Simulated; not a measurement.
`CO[SiH](Br)O[SiH3]` + `[OH][Ge]([F])([F])[F]` → `C[O][Ge]([F])([F])[F]` + `O[SiH](Br)O[SiH3]`  (substitution at a C–O bond)

Computed with an electronic-structure code on PBE0-D4/def2-TZVP structures; ΔE is electronic, products minus reactants. CCSD(T)/CBS is the MP2 limit (def2-TZVPP, def2-QZVPP) plus CCSD(T) − MP2 in def2-TZVPP, frozen cores. DFT in def2-TZVPP. B3LYP here is the variant with VWN-RPA as its local correlation; programs differ in this. For Br, Ge outer-core shells are correlated without core-valence functions, which leaves a few kJ/mol of doubt a bond. Scalar relativity is left out up to krypton. Each species was taken in one conformer, which may not be the lowest.

(1) Is it downhill or uphill in electronic energy at CCSD(T)/CBS, and by how much? (Estimate.)

(2) What do these levels give: r2SCAN-D4, PBE0-D4, B3LYP-D4, B2PLYP, PBE, B3LYP, SCS-MP2/def2-TZVPP, CCSD(T)/def2-TZVPP, MP2/def2-QZVPP, HF/CBS(def2), MP2/CBS(def2), CCSD/CBS(def2)? (Best estimate.)

Largest T1 diagnostic among the species: 0.012.

Results:

(1) Computed: Nearly level: ΔE = +0.01 eV.

(2) The program gave: r2SCAN-D4 0.01, PBE0-D4 0.02, B3LYP-D4 0.02, B2PLYP 0.01, PBE 0.00, B3LYP 0.00, SCS-MP2/def2-TZVPP 0.02, CCSD(T)/def2-TZVPP 0.01, MP2/def2-QZVPP 0.02, HF/CBS(def2) 0.02, MP2/CBS(def2) 0.01, CCSD/CBS(def2) 0.01 eV.

Wall times of runs on species here (6 to 13 atoms): PBE0-D4/def2-TZVPP single point (4 runs), 1.8 to 24 s each on 2 to 4 threads, plus one NVIDIA H100 GPU for one of the runs; PBE0-D4/def2-TZVP vibrational analysis (2 runs), 59 s to 3 min each on 4 threads. They ran on various AMD EPYC and Arm Neoverse processors (where recorded). Some hosts and some GPUs were shared with other jobs. The program was a development build.
